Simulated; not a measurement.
The titanium ion Ti3+, 19 electrons, occupied as [Ne] 3s1.5 3p6 3d1.5 (fractional occupations, a model configuration). All-electron calculation, scalar-relativistic Kohn-Sham, BLYP, spin-polarised, spherical densities, finite nucleus; open shells are filled with parallel spins first; Fermi nuclear charge, rms radius 3.5921 fm. Program: a radial shooting solver on a logarithmic mesh with Libxc functionals.

Normalised radial functions P(r) = r R(r), r in bohr:

r           3p up  3p down    4s up
0.004976   0.0031   0.0031   0.0416
0.006479   0.0051   0.0050   0.0522
0.00837    0.0082   0.0081   0.0643
0.0109     0.0134   0.0133   0.0786
0.01408    0.0214   0.0213   0.0938
0.01833    0.0343   0.0342   0.1097
0.02368    0.0538   0.0535   0.1233
0.03083    0.0839   0.0835   0.1321
0.03983    0.1265   0.1259   0.1310
0.05186    0.1877   0.1867   0.1139
0.067      0.2653   0.2639   0.0761
0.08724    0.3607   0.3588   0.0121
0.1127     0.4559   0.4535  -0.0705
0.1467     0.5303   0.5272  -0.1609
0.1895     0.5394   0.5360  -0.2240
0.2468     0.4358   0.4325  -0.2240
0.3188     0.1945   0.1919  -0.1310
0.4151    -0.1854  -0.1865   0.0547
0.5363    -0.6008  -0.5994   0.2594
0.6927    -0.9328  -0.9281   0.3806
0.902     -1.0549  -1.0501   0.3100
1.165     -0.9231  -0.9220   0.0323
1.517     -0.6250  -0.6291  -0.3582
1.96      -0.3275  -0.3344  -0.6527
2.552     -0.1210  -0.1269  -0.7133
3.297     -0.0308  -0.0334  -0.5306
4.293     -0.0044  -0.0050  -0.2601
5.545     -0.0003  -0.0004  -0.0832
7.22      0.0000  0.0000  -0.0145

3p up: eigenvalue -72.592 eV, 1 radial node at r = 0.368 bohr, <r> = 1.05 bohr, 90 % of the charge inside 1.61 bohr. 3p down: eigenvalue -70.189 eV, 1 radial node at r = 0.368 bohr, <r> = 1.06 bohr, 90 % of the charge inside 1.62 bohr. 4s up (empty): eigenvalue -27.222 eV, 3 radial nodes at r = 0.0909, 0.388, 1.19 bohr, <r> = 2.59 bohr, 90 % of the charge inside 3.72 bohr.

Run time: the calculation behind this took 0.17 s of wall time on one thread of AMD EPYC 7R43. The host was shared with other jobs.
